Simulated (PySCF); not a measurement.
**NMR parameters of In(NEt3)H3**

In(NEt3)H3, C6H18InN, point group C1.

Geometry:
| atom | x (Å) | y (Å) | z (Å) |
| --- | --- | --- | --- |
| In1 | 0.169 | 0.104 | -2.520 |
| N2 | 0.156 | 0.054 | -0.097 |
| C3 | -1.031 | -0.679 | 0.379 |
| C4 | -2.356 | -0.038 | 0.020 |
| C5 | 0.157 | 1.478 | 0.296 |
| C6 | 0.091 | 1.775 | 1.786 |
| C7 | 1.399 | -0.600 | 0.355 |
| C8 | 1.587 | -2.030 | -0.113 |
| H9 | -0.962 | -0.824 | 1.476 |
| H10 | -0.991 | -1.681 | -0.072 |
| H11 | -2.524 | 0.915 | 0.543 |
| H12 | -3.173 | -0.717 | 0.300 |
| H13 | -2.430 | 0.149 | -1.062 |
| H14 | 1.069 | 1.919 | -0.136 |
| H15 | -0.681 | 1.966 | -0.221 |
| H16 | 0.951 | 1.370 | 2.340 |
| H17 | -0.827 | 1.385 | 2.250 |
| H18 | 0.093 | 2.865 | 1.934 |
| H19 | 1.451 | -0.570 | 1.460 |
| H20 | 2.229 | 0.015 | -0.025 |
| H21 | 0.855 | -2.722 | 0.328 |
| H22 | 2.586 | -2.374 | 0.192 |
| H23 | 1.523 | -2.112 | -1.208 |
| H24 | 1.898 | 0.297 | -2.667 |
| H25 | -0.830 | 1.519 | -2.740 |
| H26 | -0.549 | -1.458 | -2.826 |

GIAO calculations in PySCF on the PBE0-D3(BJ)/def2-SVP structure: isolated species, scalar relativity only through the core potential, equivalent atoms averaged; basis pcSseg-1 (def2-TZVP on In).

Problem. Give the isotropic shieldings (ppm) with KT2, PBE0.

Solution. 
```json
{"atoms": "N2", "environment": "nitrogen bonded to 3 C, In", "KT2": "186.2", "PBE0": "198.3"}
{"atoms": "C3/C5/C7", "environment": "carbon bonded to C, N, 2 H", "KT2": "132.8", "PBE0": "135.9"}
{"atoms": "C4/C6/C8", "environment": "carbon bonded to C, 3 H", "KT2": "171.5", "PBE0": "173.3"}
{"atoms": "H24/H25/H26", "environment": "hydrogen on a In bonded to N", "KT2": "25.92", "PBE0": "26.27"}
{"atoms": "H9/H10/H14/H15/H19/H20", "environment": "hydrogen on a carbon bonded to C, N", "KT2": "28.38", "PBE0": "28.67"}
{"atoms": "H11/H12/H13/H16/H17/H18/H21/H22/H23", "environment": "hydrogen on a carbon bonded to C", "KT2": "29.99", "PBE0": "30.12"}
{"atoms": "HOMO–LUMO gap (eV)", "environment": "–", "KT2": "5.45", "PBE0": "7.38"}
```

Problem. And the chemical shifts, against references computed in the same way?

Solution. 
```json
{"atoms": "N2", "nucleus, reference": "15N, NH3", "KT2": "78.1", "PBE0": "67.4"}
{"atoms": "C3/C5/C7", "nucleus, reference": "13C, TMS", "KT2": "50.5", "PBE0": "48.5"}
{"atoms": "C4/C6/C8", "nucleus, reference": "13C, TMS", "KT2": "11.7", "PBE0": "11.1"}
{"atoms": "H24/H25/H26", "nucleus, reference": "1H, TMS", "KT2": "5.26", "PBE0": "5.00"}
{"atoms": "H9/H10/H14/H15/H19/H20", "nucleus, reference": "1H, TMS", "KT2": "2.80", "PBE0": "2.59"}
{"atoms": "H11/H12/H13/H16/H17/H18/H21/H22/H23", "nucleus, reference": "1H, TMS", "KT2": "1.19", "PBE0": "1.15"}
```

Problem. Which part of the shielding of N2 depends on the functional?

Solution. Diamagnetic: KT2 322, PBE0 322 ppm; paramagnetic: KT2 -136, PBE0 -124 ppm. The diamagnetic part, set mainly by inner electrons, hardly moves; the paramagnetic part goes with low-lying magnetically allowed excitations and carries the spread.

In is described by an effective core potential, so it has no shielding of its own here; spin–orbit effects on the atoms bonded to it, which can be large, are absent, and the values of these neighbours are rough. Experimental scales use liquid or dissolved standards, which lie at an offset from isolated NH3 (liquid NH3: subtract about 20 ppm).

Wall time of the runs with 26 atoms in the input: PBE0/pcSseg-1 In:def2-TZVP NMR shielding, 81 s; KT2/pcSseg-1 In:def2-TZVP NMR shielding, 1.8 min. They ran on one thread of Arm Neoverse V1. Each time covers all that its run computed. The hosts were shared, so the times are rough.
